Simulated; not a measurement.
Values are calculated unless marked as measured or tabulated.
Exchange energies: the exact (Fock) value of the Kohn-Sham orbitals and density-functional approximations, as 100 (|E| - |E exact|)/|E exact|, negative where the magnitude is too small. Species: Yb [Xe] 4f14 6s2; Am [Rn] 5f7 7s2; Ac3+ [Rn]; Ra [Rn] 7s2; Zn [Ar] 3d10 4s2. Level of theory: non-relativistic Kohn-Sham, exchange-only B88, spin-polarised, spherical densities, point nucleus (a radial shooting solver on a logarithmic mesh with Libxc functionals). Every spin shell is full or empty, so the densities are truly spherical. Functionals are evaluated on that one density, not self-consistently.

functional             Yb        Am      Ac3+        Ra        Zn
exact (hartree)  -275.747  -454.715  -407.900  -401.264  -69.3969
LDA                 -3.79     -3.51     -3.68     -3.69     -5.61
PW91                +0.33     +0.05     0.00     +0.01     +0.42
WC                  -0.39     -0.57     -0.64     -0.63     -0.66
AM05                -3.57     -3.34     -3.50     -3.51     -5.08
TPSS                -0.12     -0.46     -0.50     -0.49     +0.36
revTPSS             -0.65     -0.88     -0.94     -0.93     -0.39
SCAN                +0.30     +0.02     0.00     0.00     +0.52
r2SCAN              +0.05     -0.22     -0.24     -0.24     +0.27
MVS                 +0.25     +0.04     +0.02     +0.02     +0.26

Time and hardware: 5 timed runs behind this needed 0.28 to 0.49 s of wall time each (median 0.43 s), on one thread (processor not recorded).
